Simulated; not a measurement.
Calculated with an electronic-structure code (gas phase, PBE0-D4/def2-TZVP geometries, no zero-point term in ΔE). CCSD(T)/CBS adds triple-zeta CCSD(T) − MP2 to the extrapolated MP2 energy (def2 sets, frozen cores). Functionals use def2-TZVPP. B3LYP here is the variant with VWN-RPA as its local correlation; programs differ in this. For Ga outer-core shells are correlated without core-valence functions, which leaves a few kJ/mol of doubt a bond. Scalar relativity is left out up to krypton. Each species was taken in one conformer, which may not be the lowest.

Reaction (redistribution): `C[O][GaH2]` + `N[Si](O)([SiH3])O[SiH3]` → `C[O][GaH][OH]` + `N[SiH]([SiH3])O[SiH3]`

`C[O][GaH2]`:

```xyz
8

C     0.743    0.124   -0.968
O    -0.501    0.446   -0.409
Ga   -1.036   -0.098    1.201
H     0.602   -0.416   -1.912
H     1.363   -0.503   -0.311
H     1.305    1.039   -1.186
H    -0.018   -0.985    1.993
H    -2.458    0.394    1.593
```

`N[Si](O)([SiH3])O[SiH3]`:

Z-matrix (Å, degrees):
```
Si
O 1 1.641
Si 1 2.342 2 104.1
N 1 1.709 2 109.4 3 -125.6
O 1 1.636 2 113.2 3 119.4
H 2 0.961 1 116.2 3 168.7
H 3 1.490 1 109.7 2 174.8
H 3 1.488 1 112.5 2 54.4
H 3 1.489 1 110.1 2 -66.7
H 4 1.007 1 121.0 2 60.6
H 4 1.007 1 119.7 2 -152.1
Si 5 1.636 1 144.0 2 -72.1
H 12 1.485 5 110.2 1 87.0
H 12 1.488 5 110.4 1 -33.6
H 12 1.484 5 108.3 1 -153.3
```

`C[O][GaH][OH]`:

Cartesian coordinates in Å:
```
C 0.308 0.860 -1.217
O 0.406 -0.510 -0.906
Ga -0.060 -1.177 0.667
O -0.661 0.072 1.793
H 1.298 1.251 -1.475
H -0.093 1.460 -0.393
H -0.345 0.993 -2.087
H 0.068 -2.689 0.965
H -0.921 -0.260 2.654
```

`N[SiH]([SiH3])O[SiH3]`:

```xyz
14

N    -0.682   -0.390   -1.799
Si   -0.016   -0.940   -0.326
Si    2.235   -0.292   -0.295
O    -0.743   -0.357    1.032
Si   -1.523    0.962    1.600
H    -1.526   -0.773   -2.190
H    -0.448    0.501   -2.203
H    -0.215   -2.410   -0.281
H     3.030   -1.087   -1.271
H     2.831   -0.464    1.057
H     2.345    1.147   -0.671
H    -0.813    2.206    1.194
H    -1.562    0.881    3.080
H    -2.912    1.017    1.073
```

(1) Is it downhill or uphill in electronic energy at CCSD(T)/CBS, and by how much? (An estimate is asked.)

(2) What do these levels give: PBE-D4, r2SCAN-D4, B3LYP-D4, ωB97X-V, ωB97M-V, PBE, r2SCAN, PBE0, HF/def2-TZVPP, SCS-MP2/def2-TZVPP, HF/def2-QZVPP, HF/CBS(def2)? (An estimate is asked.)

Largest T1 diagnostic among the species: 0.015.

## Answers

(1) Computed: Uphill: ΔE = +52.2 kJ/mol.

(2) The program gave: PBE-D4 51.6, r2SCAN-D4 55.9, B3LYP-D4 55.7, ωB97X-V 53.0, ωB97M-V 57.9, PBE 49.6, r2SCAN 55.3, PBE0 53.3, HF/def2-TZVPP 56.8, SCS-MP2/def2-TZVPP 47.0, HF/def2-QZVPP 57.6, HF/CBS(def2) 57.7 kJ/mol.

The D4 term adds +3.2 kJ/mol with B3LYP and +1.8 kJ/mol with PBE0; it sums over pairs of atoms, weighted by their polarisabilities, and B3LYP, whose exchange is more repulsive, gets the larger term. From PBE to PBE0 (25 % exact exchange), in def2-TZVPP and without D4, ΔE moves by +3.7 kJ/mol.

Wall-clock times of runs on species here (8 to 15 atoms): PBE-D4/def2-TZVPP single point (4 runs), 2.4 to 3.9 s each on 2 threads, plus one NVIDIA H100 GPU for 2 of the runs; r2SCAN-D4/def2-TZVPP single point (4 runs), 2.8 to 8 s each on 2 threads, plus one NVIDIA H100 GPU for 2 of the runs; wB97X-V/def2-TZVPP single point (4 runs), 3.3 to 14 s each on 2 threads, plus one NVIDIA H100 GPU for 2 of the runs; CCSD(T)/def2-TZVPP single point (4 runs), 4.2 s to 1.8 min each on 2 threads, plus one NVIDIA H100 GPU for 3 of the runs; CCSD(T)/def2-QZVPP single point, 30 s on one NVIDIA H100 GPU, with 2 threads; PBE0-D4/def2-TZVP vibrational analysis (2 runs), 2.4 to 2.7 min each on 2 threads, plus one NVIDIA H100 GPU for one of the runs. The processor was AMD EPYC 7R13 (where recorded). Some hosts and some GPUs were shared, and the program was a development build.
